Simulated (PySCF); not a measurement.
Isomers of C4H13GeN. The calculation used TDDFT CAM-B3LYP/def2-SVPD, vertical, gas phase, core orbitals frozen in the response in PySCF. Geometries: PBE0-D3(BJ)/def2-SVP; one conformer of each isolated species. Triplets are in the Tamm–Dancoff approximation. Relativistic effects are left out although some hold elements past zinc.

A. GeHMe2(NHEt), `[H][Ge]([CH3])([CH3])[NH]CC`
B. GeH3(NEt2), `[H][Ge]([H])([H])[N](CC)CC`
C. GeH3(NHtBu), `[H][Ge]([H])([H])[NH]C(C)(C)C`

Lowest singlet levels (six at most, fewer where fewer were computed) with oscillator strengths:

1. 5.54 eV (f 0.010); 5.90 eV (f 0.024); 6.32 eV (f 0.009); 6.60 eV (f 0.020); 6.71 eV (f 0.012); 6.93 eV (f 0.019); T1 5.32 eV
2. 5.89 eV (f 0.013); 6.43 eV (f 0.028); 7.05 eV (f 0.002); 7.22 eV (f 0.003); 7.35 eV (f 0.012); 7.59 eV (f 0.029); T1 5.60 eV
3. 5.91 eV (f 0.022); 6.66 eV (f 0.013); 6.79 eV (f 0.005); 7.02 eV (f 0.007); 7.34 eV (f 0.022); 7.69 eV (f 0.044); T1 5.66 eV

Question: Which spectrum belongs to which structure?

Answer: 1 = B, 2 = C, 3 = A.
- A: S1 at 5.91 eV, HOMO→LUMO (67%), HOMO→LUMO+1 (12%), HOMO→LUMO+4 (10%); Löwdin shares by element: HOMO nitrogen 56%, carbon 18% or more, germanium 7% (atoms not listed hold the other 19%); LUMO germanium 26%, carbon 21% or more, hydrogen 6% or more (atoms not listed hold the other 47%); HOMO -7.72 and LUMO 1.17 eV.
- B: S1 at 5.54 eV, HOMO→LUMO (53%), HOMO→LUMO+1 (39%); Löwdin shares by element: HOMO nitrogen 55%, carbon 14% or more, germanium 7% (atoms not listed hold the other 24%); LUMO germanium 40%, hydrogen 22% or more (atoms not listed hold the other 38%); HOMO -7.39 and LUMO 1.02 eV.
- C: S1 at 5.89 eV, HOMO→LUMO (65%), HOMO→LUMO+1 (21%), HOMO→LUMO+2 (8%); Löwdin shares by element: HOMO nitrogen 57%, carbon 15% or more, germanium 10% (atoms not listed hold the other 19%); LUMO germanium 36%, hydrogen 13% or more, carbon 7% or more (atoms not listed hold the other 44%); HOMO -7.95 and LUMO 0.97 eV.
A and C have S1 within 0.03 eV of each other; their strongest listed levels stand at 7.69 eV (f 0.044) and 7.59 eV (f 0.029).

Without π bonds the low states are Rydberg-like; a valence basis with one diffuse set may place them up to an eV too high.

Cost: 3 timed runs behind this (TDDFT CAM-B3LYP/def2-SVPD; inputs of 19 atoms) took 83 s to 3.4 min of wall time each, on one thread of Arm Neoverse V1 or Intel Xeon at 2.5 GHz. The hosts were shared, so the times are rough.
